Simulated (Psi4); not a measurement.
The Psi4 input:
```
memory 2 GB

molecule {
1 1
  O    -0.00000000   -0.00000000   -1.24787863
  Ge    0.00000000    0.00000000    0.38151971
  H    -0.00000000   -0.00000000   -2.22560177
}

set basis 6-31g

energy('r2scan')
print_variables()
```

Problem. What does this run give for the nuclear repulsion energy, number of basis functions, total energy?

Solution. 
```json
{
 "nuclear_repulsion_energy": "93.9658 Eh",
 "number_of_basis_functions": "40",
 "total_energy": "-2152.1288 Eh"
}
```
